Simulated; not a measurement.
The numbers below are computed, except where a source is named.
P2+, 13 electrons, occupied as [Ne] 3s2 3p1.

Code: a radial shooting solver on a logarithmic mesh with Libxc functionals. Model: Dirac Kohn-Sham, B86b exchange with PBE correlation, spin-unpolarised, spherical densities, finite nucleus; open shells fill j = l - 1/2 first; Fermi nuclear charge, rms radius 3.1889 fm.

Energy parts (eV):
| part | energy |
|---|---|
| total | -9278.685 |
| kinetic | 9314.094 |
| electron-nucleus | -21840.760 |
| Hartree | 3861.321 |
| exchange-correlation | -613.339 |

Orbitals (lengths in bohr, moments of r in powers of bohr):
orbital  occ.  eigenvalue (eV)    <r^2>
1s1/2       2        -2109.060  0.01444
2s1/2       2        -197.5825   0.3211
2p1/2       2        -148.7489   0.2924
2p3/2       4        -147.8277   0.2950
3s1/2       2         -33.9858    3.481
3p1/2       1         -24.3497    4.488
3p3/2       0         -24.2702    4.512
3d3/2       0         -12.0123    8.427
3d5/2       0         -12.0095    8.431
4s1/2       0         -10.7964    20.30

The highest occupied level is 3p1/2 at -24.350 eV. The density falls to 0.001 e/bohr^3 at r = 3.46 bohr. The electron density at the nucleus is 2393 e/bohr^3. Summed over all electrons, <r^2> = 13.89 bohr^2, which gives a Langevin (diamagnetic) susceptibility term of -11 x 10^-6 cm^3/mol. For comparison, the ionisation energy in NIST's Atomic Spectra Database is 30.203 eV (measured). In exact Kohn-Sham theory the highest level is minus the ionisation energy, but local and semilocal functionals leave it too shallow, through self-interaction and a potential that decays too fast; potentials with the right tail come closer.

Beside tabulated values, note that spin-unpolarised runs miss the spin-polarisation part of the exchange energy of open shells.

Run time: the calculation behind this took 0.05 s of wall time on one thread (processor not recorded).
